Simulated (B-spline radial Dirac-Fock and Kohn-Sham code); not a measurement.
Auger decay of the N4 hole in Ra⁷⁺

System: the Ra⁷⁺ ion, configuration 1s2 2s2 2p6 3s2 3p6 3d10 4s2 4p6 4d10 4f14 5s2 5p6 5d10 6s2 6p1.

Input of the calculation (task.json; shells as n, l, electrons):

```json
{"items": [{
  "Z": 88,
  "q": 7,
  "cfg": [[1, 0, 2], [2, 0, 2], [2, 1, 6], [3, 0, 2], [3, 1, 6], [3, 2, 10], [4, 0, 2], [4, 1, 6], [4, 2, 10], [4, 3, 14], [5, 0, 2], [5, 1, 6], [5, 2, 10], [6, 0, 2], [6, 1, 1]],
  "A": 226,
  "rrms": 5.7211,
  "do": ["binding", "quiet", "decay"],
  "holes": ["K", "L1", "L2", "L3", "M1", "M2", "M3", "M4", "M5", "N1", "N2", "N3", "N4", "N5", "N6", "N7"]
}]}
```

Launch: `python xray_run.py task.json out`

Level of theory: one-electron (LDA, Dirac) transition rates at Dirac-Fock energies; a radial B-spline solver. Kinetic energies are configuration averages from the vacuum level; the two-hole energies are estimated from single-hole states.

| transition | kinetic energy (eV) | width (meV) | share (%) |
| --- | --- | --- | --- |
| N4-N6O2 | 36.85 | 625 | 13.0 |
| N4-N7O2 | 44.61 | 103 | 2.1 |
| N4-N6O3 | 77.60 | 808 | 16.8 |
| N4-N6O4 | 168.4 | 775 | 16.1 |
| N4-N6O5 | 174.3 | 818 | 17.0 |
| N4-N7O4 | 176.2 | 841 | 17.5 |
| N4-O1O4 | 201.7 | 76.4 | 1.6 |
| N4-N6P1 | 225.0 | 157 | 3.3 |
| N4-O3O4 | 300.1 | 104 | 2.2 |
| N4-O4O5 | 395.1 | 126 | 2.6 |

Coster-Kronig rates are the weakest part of this model and often come out 1.5 to 2.5 times too large. The listed channels hold 92 % of the non-radiative rate. Summed by principal shells, of 4.81 eV in all: NNO 84.4 %, NOO 10.6 %, NNP 4.5 %, NOP 0.5 %.
